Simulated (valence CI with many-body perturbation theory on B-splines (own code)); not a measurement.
Values are calculated unless marked as measured or tabulated.
# Cf⁶⁶⁺: what each term of the Hamiltonian does

Method: valence CI with perturbative core correlation (CI+MBPT): four valence electrons over a frozen Dirac-Fock core [Ar] 3d10, a basis of 11 s, 11 p, 9 d, 7 f, 5 g, 2 h, 1 i functions for each j, with the one-electron correlation potential Σ1 (screened to all orders), the two-electron term Σ2, the three-electron term Σ3, Breit, model QED; selected single and double excitations, second order for the rest (own B-spline code, finite nucleus).

No measured spectrum was set against this ion. As an estimate, large intervals hold to a few tenths of a per cent, small ones and those within an open d or f shell to about a per cent.

Each rung adds one term. CI alone is the Dirac-Coulomb CI over the frozen core; QED comes last and gives the full result, which names the levels. Energies are above (4s^2 4p1/2^2) J=0 on the same rung, in Ry.

Levels are named by their leading jj configuration (3d3/2^4 stands for four electrons in 3d with j = 3/2), which in mixed levels can hold well under half, so a name can repeat and another be missing. Letters in brackets count levels of one name in rising energy.

| Level | CI alone |
| --- | --- |
| (4s^2 4p1/2 4p3/2) J=1 | 32.250 |
| (4s^2 4p1/2 4p3/2) J=2 | 32.719 |
| (4s 4p1/2^2 4p3/2) J=2 | 44.499 |
| (4s 4p1/2^2 4p3/2) J=1 | 46.104 |
| (4s^2 4p1/2 4d3/2) J=2 | 50.084 |
| (4s^2 4p1/2 4d3/2) J=1 | 52.307 |
| (4s^2 4p1/2 4d5/2) J=2 | 57.746 |
| (4s^2 4p1/2 4d5/2) J=3 | 57.877 |
| (4s 4p1/2^2 4d3/2) J=1 | 62.453 |
| (4s 4p1/2^2 4d3/2) J=2 | 62.917 |
| (4s^2 4p3/2^2) J=2 | 65.327 |
| (4s^2 4p3/2^2) J=0 | 66.330 |
| (4s 4p1/2^2 4d5/2) J=3 | 69.828 |
| (4s 4p1/2^2 4d5/2) J=2 | 70.725 |
| (4s 4p1/2 4p3/2^2) J=2 [a] | 76.179 |
| (4s^2 4p1/2 4f5/2) J=3 | 76.718 |

What do these energies become with core correlation, Breit and QED?

(4s^2 4p1/2 4p3/2) J=1 31.986 (-0.2646); (4s^2 4p1/2 4p3/2) J=2 32.438 (-0.2808); (4s 4p1/2^2 4p3/2) J=2 44.181 (-0.3180); (4s 4p1/2^2 4p3/2) J=1 45.738 (-0.3660); (4s^2 4p1/2 4d3/2) J=2 49.654 (-0.4308); (4s^2 4p1/2 4d3/2) J=1 51.790 (-0.5176); (4s^2 4p1/2 4d5/2) J=2 57.193 (-0.5531); (4s^2 4p1/2 4d5/2) J=3 57.320 (-0.5578); (4s 4p1/2^2 4d3/2) J=1 61.987 (-0.4664); (4s 4p1/2^2 4d3/2) J=2 62.436 (-0.4813); (4s^2 4p3/2^2) J=2 64.787 (-0.5393); (4s^2 4p3/2^2) J=0 65.790 (-0.5400); (4s 4p1/2^2 4d5/2) J=3 69.231 (-0.5975); (4s 4p1/2^2 4d5/2) J=2 70.121 (-0.6044); (4s 4p1/2 4p3/2^2) J=2 [a] 75.619 (-0.5597); (4s^2 4p1/2 4f5/2) J=3 76.073 (-0.6450).

How does the ionisation energy move along the ladder, and which term matters most?

CI alone 5107.5, + Σ1 5109.9, + Σ2 5110.6, + Σ3 5110.4, + Breit 5101.0, + QED 5100.4 eV. The largest step is Breit, -9.4 eV. NIST lists 5100 ± 40 eV (theoretical).

The run behind this took 3.1 min on one thread of Arm Neoverse V2. The host was shared with other jobs, which can slow a run.
